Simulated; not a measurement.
A short molecular-dynamics run on WCp2(C2H2) (C₁₂H₁₂W).

```yaml
crystal:
  periodic: [false, false, false]
  atoms:
    - {symbol: W, position_ang: [0.146051, -0.004928, 0.001077]}
    - {symbol: C, position_ang: [-1.645072, 0.017443, 1.412676]}
    - {symbol: C, position_ang: [-0.819010, 1.161517, 1.742621]}
    - {symbol: C, position_ang: [0.401697, 0.634545, 2.273719]}
    - {symbol: C, position_ang: [0.351635, -0.789795, 2.233191]}
    - {symbol: C, position_ang: [-0.901942, -1.198559, 1.675421]}
    - {symbol: H, position_ang: [-2.681241, 0.063697, 1.068093]}
    - {symbol: H, position_ang: [-1.115980, 2.215667, 1.719100]}
    - {symbol: H, position_ang: [1.264096, 1.228570, 2.594420]}
    - {symbol: H, position_ang: [1.169600, -1.460213, 2.517700]}
    - {symbol: H, position_ang: [-1.271895, -2.226251, 1.591900]}
    - {symbol: C, position_ang: [-1.630324, 0.095948, -1.425725]}
    - {symbol: C, position_ang: [-0.882848, -1.102869, -1.748465]}
    - {symbol: C, position_ang: [0.375840, -0.662389, -2.269469]}
    - {symbol: C, position_ang: [0.424455, 0.761990, -2.229363]}
    - {symbol: C, position_ang: [-0.802241, 1.257293, -1.681944]}
    - {symbol: H, position_ang: [-2.670208, 0.121960, -1.090370]}
    - {symbol: H, position_ang: [-1.252377, -2.133872, -1.727095]}
    - {symbol: H, position_ang: [1.197585, -1.315070, -2.582856]}
    - {symbol: H, position_ang: [1.289437, 1.373728, -2.506966]}
    - {symbol: H, position_ang: [-1.100657, 2.308256, -1.601969]}
    - {symbol: C, position_ang: [2.213468, 0.578815, 0.030043]}
    - {symbol: C, position_ang: [2.168948, -0.728717, -0.007497]}
    - {symbol: H, position_ang: [2.936745, 1.408882, 0.049226]}
    - {symbol: H, position_ang: [2.834241, -1.605637, -0.037480]}
basis:
  gaussian: {orbitals: def2-SVP}
hamiltonian: {xc: {name: revPBE}, dispersion: d4}
md: {timestep: 1 fs, n_steps: 25, ensemble: nvt_nose_hoover, temperature: 500, initial_velocities: maxwell_boltzmann, seed: 39}
scf: {omitted_lower_state_checks: [starts]}
```

```sh
$ dft run in.yaml --threads 2 --pin off --events-out ev --progress --plain --max-ram 31744MiB --backend cuda --devices 0, --max-vram 18GiB
```

```tsv
step	time (fs)	potential energy (eV)	kinetic (eV)	T (K)	conserved (eV)
0	0.0	-14456.5449	1.4865	500	-14455.0584
1	1.0	-14456.4677	1.4141	476	-14455.0537
2	2.0	-14456.3030	1.2578	423	-14455.0453
3	3.0	-14456.1710	1.1268	379	-14455.0443
4	4.0	-14456.0893	1.0398	350	-14455.0497
5	5.0	-14455.9818	0.9300	313	-14455.0521
6	6.0	-14455.8121	0.7643	257	-14455.0483
7	7.0	-14455.6369	0.5957	200	-14455.0419
8	8.0	-14455.5512	0.5123	172	-14455.0399
9	9.0	-14455.5835	0.5393	181	-14455.0455
10	10.0	-14455.6518	0.6014	202	-14455.0521
11	11.0	-14455.6595	0.6101	205	-14455.0516
12	12.0	-14455.6148	0.5727	193	-14455.0447
13	13.0	-14455.6164	0.5779	194	-14455.0418
14	14.0	-14455.7057	0.6623	223	-14455.0474
15	15.0	-14455.8034	0.7553	254	-14455.0531
16	16.0	-14455.8245	0.7780	262	-14455.0526
17	17.0	-14455.7763	0.7366	248	-14455.0469
18	18.0	-14455.7435	0.7096	239	-14455.0422
19	19.0	-14455.7950	0.7598	256	-14455.0448
20	20.0	-14455.8918	0.8506	286	-14455.0522
21	21.0	-14455.9245	0.8819	297	-14455.0553
22	22.0	-14455.8472	0.8116	273	-14455.0500
23	23.0	-14455.7370	0.7096	239	-14455.0433
24	24.0	-14455.6884	0.6609	222	-14455.0450
25	25.0	-14455.6802	0.6480	218	-14455.0511
```

Velocities are drawn at the set temperature; a run this short doesn't reach equilibrium.

In the def2 sets W takes a core potential; there is no spin–orbit coupling.

Frames (Å, forces in eV/Å):

```xyz
25
time=0.0 fs
W     0.146   -0.005    0.001    0.028   -0.002    0.019
C    -1.645    0.017    1.413   -0.144    0.007   -0.071
C    -0.819    1.162    1.743   -0.051    0.141   -0.019
C     0.402    0.635    2.274    0.125    0.078    0.066
C     0.352   -0.790    2.233    0.119   -0.090    0.060
C    -0.902   -1.199    1.675   -0.061   -0.137   -0.027
H    -2.681    0.064    1.068    0.016   -0.001    0.004
H    -1.116    2.216    1.719    0.008   -0.016   -0.001
H     1.264    1.229    2.594   -0.006    0.002   -0.008
H     1.170   -1.460    2.518   -0.006   -0.001   -0.008
H    -1.272   -2.226    1.592    0.009    0.015    0.000
C    -1.630    0.096   -1.426   -0.141    0.003    0.069
C    -0.883   -1.103   -1.748   -0.062   -0.141    0.014
C     0.376   -0.662   -2.269    0.121   -0.087   -0.062
C     0.424    0.762   -2.229    0.127    0.082   -0.057
C    -0.802    1.257   -1.682   -0.053    0.143    0.022
H    -2.670    0.122   -1.090    0.016    0.000   -0.002
H    -1.252   -2.134   -1.727    0.008    0.015    0.000
H     1.198   -1.315   -2.583   -0.006   -0.002    0.009
H     1.289    1.374   -2.507   -0.005    0.002    0.009
H    -1.101    2.308   -1.602    0.007   -0.016    0.000
C     2.213    0.579    0.030   -0.002    0.147   -0.016
C     2.169   -0.729   -0.007   -0.012   -0.146   -0.024
H     2.937    1.409    0.049   -0.018   -0.003    0.011
H     2.834   -1.606   -0.037   -0.018    0.003    0.012
25
time=3.0 fs
W     0.146   -0.002    0.007    0.033   -0.109   -0.496
C    -1.651   -0.005    1.398   -0.158    0.663    0.217
C    -0.820    1.137    1.750   -0.734    1.576   -0.464
C     0.413    0.675    2.249    0.484   -2.100    0.532
C     0.326   -0.780    2.235    0.431    0.768   -0.186
C    -0.913   -1.198    1.662    0.691   -0.478    0.464
H    -2.703    0.035    1.132   -0.180    0.123   -0.245
H    -1.086    2.208    1.664   -0.135   -0.367    0.065
H     1.328    1.176    2.596   -0.376    0.345   -0.177
H     1.138   -1.456    2.478    0.340   -0.233    0.193
H    -1.214   -2.240    1.625   -0.340   -0.241   -0.146
C    -1.657    0.093   -1.426   -0.495    0.202    0.136
C    -0.875   -1.090   -1.785   -0.657    0.379    0.574
C     0.381   -0.679   -2.269    0.722    0.012   -0.499
C     0.456    0.730   -2.201   -2.268    0.281    0.585
C    -0.803    1.263   -1.644    0.818   -1.209   -0.550
H    -2.762    0.120   -1.132    1.537   -0.113   -0.301
H    -1.178   -2.111   -1.773   -0.573   -1.048    0.091
H     1.190   -1.342   -2.630   -0.298    0.180    0.234
H     1.237    1.337   -2.560    1.399    0.926   -0.314
H    -1.093    2.304   -1.641   -0.117    0.504    0.106
C     2.229    0.580    0.005    0.326    0.467    0.180
C     2.171   -0.727   -0.035   -0.593    0.718    0.059
H     2.976    1.416    0.045   -0.463   -0.470   -0.074
H     2.786   -1.604   -0.099    0.606   -0.778    0.015
25
time=6.0 fs
W     0.146    0.000    0.013    0.032   -0.253   -0.915
C    -1.659   -0.023    1.384   -0.634    1.196    0.351
C    -0.825    1.124    1.755   -0.780    1.468   -0.682
C     0.427    0.700    2.229    0.082   -3.108    0.662
C     0.303   -0.766    2.236    1.567    0.320   -0.075
C    -0.920   -1.200    1.651    0.864   -1.248    0.700
H    -2.736    0.017    1.176    0.222    0.161   -0.295
H    -1.068    2.175    1.613   -0.425    0.249    0.067
H     1.362    1.152    2.583   -0.411    0.571   -0.193
H     1.129   -1.466    2.452   -0.116    0.213    0.134
H    -1.183   -2.269    1.647   -0.332    0.269   -0.202
C    -1.686    0.091   -1.425    2.275    0.149   -0.574
C    -0.872   -1.076   -1.817   -1.719   -1.633    0.965
C     0.391   -0.695   -2.272    0.243    0.473   -0.385
C     0.474    0.701   -2.170   -0.551    2.674   -0.611
C    -0.798    1.261   -1.610    0.654   -0.584   -0.880
H    -2.744    0.109   -1.194   -0.260   -0.084    0.281
H    -1.145   -2.156   -1.811   -0.299    0.602    0.117
H     1.163   -1.358   -2.660    0.168   -0.174    0.102
H     1.277    1.357   -2.626   -0.585   -0.661    0.861
H    -1.093    2.331   -1.670    0.183   -0.466    0.195
C     2.245    0.584   -0.018   -0.280   -0.321    0.292
C     2.170   -0.722   -0.063    0.176   -0.508    0.020
H     2.982    1.391    0.035    0.087    0.213   -0.090
H     2.779   -1.652   -0.159   -0.162    0.484    0.158
25
time=9.0 fs
W     0.145    0.002    0.018    0.036   -0.492   -1.216
C    -1.671   -0.032    1.373   -0.288    1.208    0.630
C    -0.836    1.121    1.754   -0.519    1.135   -0.758
C     0.441    0.704    2.212   -0.986   -2.747    0.460
C     0.292   -0.750    2.237    1.947   -0.347   -0.054
C    -0.920   -1.211    1.645    0.729   -0.683    0.682
H    -2.753    0.011    1.195    0.216    0.144   -0.374
H    -1.085    2.161    1.569   -0.412    0.391    0.133
H     1.363    1.175    2.554   -0.192    0.564   -0.090
H     1.114   -1.461    2.439   -0.091    0.271    0.181
H    -1.180   -2.278    1.651   -0.292    0.208   -0.187
C    -1.699    0.090   -1.429    3.460   -0.020   -0.806
C    -0.880   -1.072   -1.842   -1.430   -1.721    0.989
C     0.403   -0.708   -2.278   -0.535    0.744   -0.083
C     0.486    0.690   -2.143   -0.513    2.450   -0.884
C    -0.789    1.254   -1.583    0.523   -0.441   -1.128
H    -2.744    0.090   -1.234   -1.033   -0.009    0.489
H    -1.142   -2.161   -1.839   -0.359    0.743    0.130
H     1.148   -1.387   -2.680    0.318   -0.187    0.077
H     1.281    1.334   -2.626   -0.549   -0.531    0.963
H    -1.079    2.325   -1.683    0.194   -0.496    0.279
C     2.260    0.586   -0.039   -0.605   -0.726    0.368
C     2.170   -0.720   -0.091    0.315   -0.645    0.085
H     2.994    1.381    0.018    0.316    0.481   -0.095
H     2.763   -1.667   -0.205   -0.250    0.706    0.209
25
time=12.0 fs
W     0.145    0.004    0.023    0.053   -0.827   -1.406
C    -1.684   -0.033    1.367    0.662    0.822    0.920
C    -0.851    1.126    1.748   -0.358    1.101   -0.861
C     0.449    0.689    2.200   -1.540   -0.947    0.345
C     0.294   -0.736    2.237    1.319   -0.943   -0.169
C    -0.915   -1.227    1.645    0.423    0.736    0.487
H    -2.754    0.019    1.181   -0.140    0.086   -0.426
H    -1.135    2.174    1.538   -0.040   -0.248    0.343
H     1.344    1.244    2.516   -0.363    0.065   -0.103
H     1.095   -1.436    2.443    0.502   -0.192    0.324
H    -1.203   -2.274    1.640   -0.220   -0.250   -0.103
C    -1.689    0.089   -1.438    0.739   -0.237   -0.249
C    -0.899   -1.080   -1.861   -0.070    0.218    0.795
C     0.411   -0.716   -2.285   -0.928    0.495    0.049
C     0.494    0.695   -2.122   -2.217   -0.067   -0.009
C    -0.776    1.244   -1.563    0.593   -0.969   -1.197
H    -2.808    0.072   -1.237    1.392    0.122    0.024
H    -1.172   -2.115   -1.856   -0.727   -0.880    0.112
H     1.156   -1.427   -2.691   -0.135    0.382    0.333
H     1.254    1.278   -2.553    1.445    1.180   -0.185
H    -1.050    2.284   -1.673   -0.123    0.564    0.241
C     2.271    0.583   -0.058   -0.046    0.059    0.470
C     2.172   -0.721   -0.117   -0.375    0.694    0.358
H     3.026    1.405   -0.009   -0.393   -0.348   -0.140
H     2.733   -1.632   -0.235    0.548   -0.616    0.046
25
time=15.0 fs
W     0.145    0.006    0.027    0.072   -1.211   -1.448
C    -1.694   -0.028    1.367    0.798    0.454    0.883
C    -0.869    1.139    1.736    0.001    0.078   -0.712
C     0.445    0.668    2.189   -1.830    1.251    0.223
C     0.305   -0.729    2.236    1.118   -2.098   -0.020
C    -0.908   -1.237    1.647   -0.114    1.060    0.242
H    -2.762    0.033    1.132    0.159   -0.041   -0.261
H    -1.190    2.173    1.534    0.149   -0.061    0.350
H     1.295    1.319    2.470   -0.322   -0.442   -0.014
H     1.114   -1.423    2.472    0.290   -0.048    0.196
H    -1.242   -2.283    1.620    0.114    0.136    0.011
C    -1.673    0.086   -1.449    0.506   -0.315   -0.072
C    -0.918   -1.088   -1.874    0.461   -0.229    0.574
C     0.412   -0.720   -2.291   -1.470    0.497    0.376
C     0.488    0.702   -2.102   -0.183    0.062   -1.012
C    -0.759    1.227   -1.552   -0.021    0.223   -1.170
H    -2.772    0.064   -1.234    0.927    0.208    0.071
H    -1.258   -2.126   -1.864   -0.265   -0.109    0.037
H     1.156   -1.439   -2.676   -0.042    0.381    0.245
H     1.323    1.300   -2.480    0.042    0.203    0.355
H    -1.030    2.281   -1.641   -0.074    0.210    0.273
C     2.282    0.580   -0.073   -0.193    0.223    0.478
C     2.171   -0.719   -0.142   -0.113    0.143    0.435
H     3.029    1.405   -0.046   -0.321   -0.300   -0.100
H     2.741   -1.638   -0.260    0.310   -0.277    0.060
25
time=18.0 fs
W     0.145    0.007    0.030    0.116   -1.568   -1.437
C    -1.697   -0.019    1.374    0.599    0.088    0.571
C    -0.886    1.152    1.719    0.427   -1.036   -0.383
C     0.429    0.654    2.180   -2.169    2.029    0.068
C     0.325   -0.737    2.234    0.909   -2.367    0.151
C    -0.901   -1.241    1.652   -0.382    1.041    0.093
H    -2.757    0.043    1.061    0.456   -0.160    0.006
H    -1.234    2.169    1.560    0.137    0.445    0.227
H     1.223    1.360    2.425    0.325   -0.319    0.266
H     1.155   -1.414    2.518   -0.202    0.230   -0.076
H    -1.273   -2.283    1.601    0.338    0.372    0.090
C    -1.652    0.081   -1.460    2.095   -0.121   -0.258
C    -0.935   -1.097   -1.882    0.390   -1.109    0.411
C     0.402   -0.721   -2.294   -1.709    0.738    0.659
C     0.481    0.709   -2.089    1.948    0.418   -1.666
C    -0.742    1.213   -1.549   -0.846    1.762   -0.943
H    -2.675    0.073   -1.221   -1.588    0.201    0.564
H    -1.365   -2.145   -1.869    0.510    1.011   -0.051
H     1.156   -1.421   -2.642    0.365   -0.040   -0.039
H     1.399    1.343   -2.382   -1.432   -0.861    0.525
H    -1.015    2.294   -1.586    0.079   -0.568    0.224
C     2.291    0.578   -0.085   -0.925   -0.375    0.451
C     2.170   -0.715   -0.163    0.561   -1.099    0.445
H     3.010    1.385   -0.093    0.398    0.502   -0.042
H     2.774   -1.663   -0.279   -0.400    0.785    0.145
25
time=21.0 fs
W     0.145    0.008    0.033    0.206   -1.828   -1.484
C    -1.697   -0.010    1.384    0.734   -0.412    0.273
C    -0.901    1.159    1.699    0.431   -0.538   -0.070
C     0.397    0.654    2.172   -1.498    1.398    0.279
C     0.351   -0.761    2.234   -0.263   -0.633   -0.116
C    -0.896   -1.236    1.657   -0.062    1.336    0.152
H    -2.717    0.040    0.990    0.053   -0.195    0.095
H    -1.264    2.194    1.606    0.330   -0.101    0.162
H     1.176    1.374    2.401    0.549   -0.187    0.375
H     1.185   -1.389    2.558    0.054   -0.133   -0.092
H    -1.277   -2.256    1.588    0.146   -0.188    0.057
C    -1.618    0.076   -1.473   -0.850    0.338    0.630
C    -0.948   -1.114   -1.888    0.959    0.240    0.320
C     0.381   -0.716   -2.293   -0.572    0.295    0.359
C     0.486    0.718   -2.087    0.405   -0.903   -0.995
C    -0.730    1.210   -1.554   -0.791    1.344   -0.723
H    -2.675    0.098   -1.169    0.221    0.106   -0.042
H    -1.435   -2.094   -1.878    0.323   -0.183   -0.095
H     1.180   -1.401   -2.608   -0.040    0.145    0.007
H     1.372    1.324   -2.245    0.207    0.095   -0.289
H    -0.996    2.268   -1.513   -0.139    0.134    0.089
C     2.293    0.575   -0.094   -0.628    0.067    0.399
C     2.172   -0.719   -0.181    0.207   -0.298    0.671
H     3.017    1.398   -0.143    0.043    0.049    0.023
H     2.779   -1.633   -0.287   -0.024    0.049    0.014
25
time=25.0 fs
W     0.145    0.007    0.035    0.324   -1.940   -1.606
C    -1.688   -0.003    1.401    0.112   -0.967   -0.345
C    -0.915    1.163    1.672    0.434    0.325    0.457
C     0.341    0.669    2.166    1.153    0.081    1.080
C     0.382   -0.797    2.232   -1.333    1.788   -0.333
C    -0.890   -1.217    1.666    0.215    0.132    0.266
H    -2.661    0.011    0.907   -0.198   -0.169    0.258
H    -1.262    2.212    1.686    0.211   -0.270   -0.112
H     1.170    1.360    2.413   -0.173   -0.398    0.149
H     1.233   -1.376    2.600   -0.055   -0.189   -0.209
H    -1.265   -2.243    1.579    0.063   -0.032    0.010
C    -1.584    0.073   -1.483   -2.487    0.977    1.291
C    -0.954   -1.131   -1.892    0.781    0.993    0.394
C     0.349   -0.707   -2.288    1.175   -0.184   -0.118
C     0.494    0.720   -2.095   -0.332   -0.488   -0.464
C    -0.723    1.220   -1.567   -0.514    0.816   -0.498
H    -2.642    0.143   -1.111    0.774   -0.127   -0.455
H    -1.495   -2.067   -1.903    0.271   -0.708   -0.108
H     1.201   -1.355   -2.562   -0.338    0.061   -0.067
H     1.387    1.325   -2.103    0.509    0.043   -0.695
H    -0.990    2.260   -1.403   -0.153    0.312   -0.122
C     2.290    0.571   -0.101   -0.215    0.463    0.281
C     2.177   -0.725   -0.197   -0.167    0.555    0.886
H     3.023    1.412   -0.204   -0.377   -0.470    0.160
H     2.796   -1.606   -0.299    0.321   -0.602   -0.099
```

It took 58 s on 2 threads of AMD EPYC 7R13 on a shared host and a share (18 GiB) of an NVIDIA H100 80GB HBM3, peak host memory 0.94 GiB.
